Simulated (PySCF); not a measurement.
gold atom (Au), doublet (core potentials on Au).

Here is a job for PySCF.
```python
from pyscf import gto, scf

mol = gto.M(
    atom='''
Au    0.000000    0.000000    0.000000
''',
    basis='def2-svp',
    ecp={'Au': 'def2-svp'},
    charge=0,
    spin=1,
    verbose=4,
)

mf = scf.UHF(mol)
mf = mf.density_fit(auxbasis='def2-universal-jkfit')
mf.kernel()
mf.analyze()
```

Problem. What does this run give for the total energy, dipole moment, number of basis functions, HOMO energy?

Solution. 
```yaml
total_energy: -134.7852 Eh
dipole_moment: 0.00 D
number_of_basis_functions: 32
HOMO energy: -7.92 eV
```

These values belong to the state on which the SCF converged, which isn't shown to be the lowest.
